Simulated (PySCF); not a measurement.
**Field gradients at the hydrogen positions**

Compound: C12H8.
Structure used (GFN2-xTB), in Å, numbered top down from 1:
```xyz
20
C12H8 angstrom
C      4.1184   -1.0206    0.4117
C      3.0033   -0.5906    0.2931
C      1.6893   -0.0709    0.1548
C      1.5921    1.3236    0.0982
C      0.4770    2.1331   -0.0279
C     -0.8600    1.7708   -0.1364
C     -1.4095    0.5038   -0.1457
C     -2.7679    0.1988   -0.2599
C     -2.9241   -1.1842   -0.2278
C     -1.6797   -1.7903   -0.0932
C     -0.6966   -0.7966   -0.0370
C      0.6579   -1.0128    0.0939
H      5.0915   -1.3984    0.5152
H      2.5434    1.8408    0.1654
H      0.6767    3.1979   -0.0447
H     -1.5697    2.5865   -0.2266
H     -3.5578    0.9211   -0.3571
H     -3.8645   -1.7032   -0.2964
H     -1.4946   -2.8477   -0.0403
H      0.9697   -2.0505    0.1576
```

Level: PBE0/pcSseg-1 (PySCF, non-relativistic); Q(2H) = 0.00286 b; rigid geometry, the same for H and D, with no vibrational averaging.

Problem. Rank these positions by the coupling χzz of a deuteron there, largest first.
A. H13 (alkyne hydrogen)
B. H14 (aromatic hydrogen)
C. H15 (aromatic hydrogen)
D. H18 (aromatic hydrogen)

Solution. A (267 kHz), D (226 kHz), C (213 kHz), B (208 kHz).

Problem. Tabulate Vzz, the asymmetry η and χzz = 234.96 MHz × Q × Vzz for every hydrogen position.

Solution. 
| atom | bonded to | bond length (Å) | Vzz (au) | η | χzz (kHz) |
| --- | --- | --- | --- | --- | --- |
| H13 | C1 | 1.049 | 0.3972 | 0.01 | 267 |
| H14 | C4 | 1.085 | 0.3094 | 0.08 | 208 |
| H15 | C5 | 1.083 | 0.3176 | 0.09 | 213 |
| H16 | C6 | 1.085 | 0.3130 | 0.06 | 210 |
| H17 | C8 | 1.075 | 0.3423 | 0.07 | 230 |
| H18 | C9 | 1.076 | 0.3365 | 0.04 | 226 |
| H19 | C10 | 1.075 | 0.3419 | 0.07 | 230 |
| H20 | C12 | 1.085 | 0.3086 | 0.06 | 207 |

Problem. How does χzz go with the bond length over the 8 C–H bonds?

Solution. A straight-line fit has a slope of -16.2 kHz for each 0.01 Å, with a correlation coefficient of -0.99, over lengths from 1.049 to 1.085 Å. The longer bonds have the smaller couplings here.

Isolated species at its GFN2-xTB geometry, gas phase. GFN2-xTB bond lengths can be off by several hundredths of an ångström, more for odd bonds, and the gradients follow them. With a basis this small, the couplings can be 20 % off.

The PBE0/pcSseg-1 NMR shielding run behind this (20 atoms in its input) needed 60 s of wall time on one thread of Arm Neoverse V1, with a peak memory of 1 GiB. The host was shared, so the time is rough.
